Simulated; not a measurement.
## MP2, SCS-MP2 and SOS-MP2 from spin components

System: cyanoethylene (C3H3N), singlet, at a GFN2-xTB geometry. Level: MP2/6-311G** run with an electronic-structure code. Sums are taken with unrounded values, so a last digit can differ.

Input for the program:
Input:
```yaml
crystal:
  periodic: [false, false, false]
  atoms:
    - {symbol: C, position_ang: [-0.18079014, -1.61580414, 0.00036893]}
    - {symbol: C, position_ang: [0.56661727, -0.51823197, -0.00249564]}
    - {symbol: C, position_ang: [0.00984574, 0.77832356, 0.00014554]}
    - {symbol: H, position_ang: [-1.25731398, -1.56538366, 0.00488629]}
    - {symbol: H, position_ang: [0.26122400, -2.59764951, -0.00171648]}
    - {symbol: H, position_ang: [1.64864793, -0.55402136, -0.00703253]}
    - {symbol: N, position_ang: [-0.43237074, 1.83590426, 0.00224997]}
basis:
  gaussian:
    orbitals: 6-311G__.json
magnetization: {spin_polarized: false}
correlation: {method: mp2}
```
The basis file holds 6-311G** in the JSON format of the Basis Set Exchange.

It gave an SCF energy of -169.807555 Eh, a same-spin correlation energy of -0.143660 Eh and an opposite-spin one of -0.424703 Eh.

Problem. Work out the MP2, SCS-MP2 (6/5 and 1/3) and SOS-MP2 (1.3 and 0) correlation and total energies.

Solution. MP2: -0.424703 + (-0.143660) = -0.568363 Eh, total -170.375918 Eh, as the program printed. SCS-MP2: 1.2 × (-0.424703) + (-0.143660)/3 = -0.557530 Eh, total -170.365085 Eh. SOS-MP2: 1.3 × (-0.424703) = -0.552114 Eh, total -170.359669 Eh. Opposite spins carry 75 % of the MP2 correlation; same-spin pairs are already kept apart by exchange.
